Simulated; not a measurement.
Correlation energies of `B[SiH]1CC1=C` by basis set

| atom | x (Å) | y (Å) | z (Å) |
| --- | --- | --- | --- |
| B1 | -1.914 | 0.921 | -0.940 |
| Si2 | -0.721 | -0.606 | -0.641 |
| C3 | 1.156 | -0.270 | -0.738 |
| C4 | 0.600 | -0.271 | 0.621 |
| C5 | 0.970 | -0.095 | 1.874 |
| H6 | -3.088 | 0.827 | -1.135 |
| H7 | -1.425 | 2.011 | -0.886 |
| H8 | -1.106 | -2.028 | -0.800 |
| H9 | 1.774 | -1.120 | -1.020 |
| H10 | 1.487 | 0.675 | -1.162 |
| H11 | 2.006 | 0.118 | 2.133 |
| H12 | 0.261 | -0.163 | 2.692 |

Total charge 0; spin multiplicity 1. The geometry is a stationary point of PBE0-D4/def2-TZVP. Frozen core, restricted reference. CBS rows extrapolate triple and quadruple zeta; past MP2 they add the triple-zeta difference.

```
     basis     HF (Eh)  MP2 corr.  CCSD corr.       (T)  CCSD(T) total
def2-TZVPP  -431.24311   -0.70852    -0.75951  -0.03606     -432.03868
def2-QZVPP  -431.25817   -0.75388           –         –              –
 CBS(def2)  -431.26024   -0.78748    -0.83848     as TZ     -432.13478
```

Wall times of runs on this molecule (12 atoms): PBE0-D4/def2-TZVPP single point, 2.4 s; MP2/def2-QZVPP single point, 19 s; PBE0-D4/def2-TZVP relaxation, 25 s; CCSD(T)/def2-TZVPP single point, 1.7 min. They ran on 4 threads of Arm Neoverse V2. The hosts were shared with other jobs. The program was a development build.
